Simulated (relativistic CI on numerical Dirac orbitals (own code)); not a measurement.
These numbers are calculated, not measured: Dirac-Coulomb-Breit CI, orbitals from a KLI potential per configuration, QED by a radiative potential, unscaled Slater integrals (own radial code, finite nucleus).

The strongest absorption lines from the ground level of an ion, among the configurations computed and to levels below about 404 eV (vacuum wavelength in nm, gf): 3.0862 (0.043), 3.1012 (1.8), 3.1122 (0.06), 3.1242 (0.086), 3.1320 (0.8), 3.1466 (0.058), 3.1488 (0.034), 3.1630 (0.042).

Which ion is it?
A. Md⁵⁴⁺
B. Md⁵⁰⁺
C. Md⁵²⁺
D. Db⁵⁶⁺

C. Md⁵²⁺ has 49 electrons and the ground level 4s²4p⁶4d¹⁰4f³ ⁴I°9/2; the strongest line goes to 4s²4p⁶4d⁹4f⁴ ⁴I9/2. The pattern of lines fixes the number of electrons, and along that sequence the line energies rise steadily with the charge (about as its square where n changes within one kind of shell, about linearly where n is kept but much faster in heavy ions where fine structure, which grows about as Z⁴, sets the gap, and irregularly where shells cross), which fixes Z. Configurations outside the model, such as inner-shell arrays, can give stronger lines. At this charge energies of transitions that change n are usually good to better than 1 %, and those within a shell (Δn = 0) to a few per cent.

LS names give the leading component of a level, which can be under half, so a name can repeat, a term be missing and a line seem to break the LS rules.

The calculation behind this took 4.2 s (wall time) on one thread (processor not recorded).
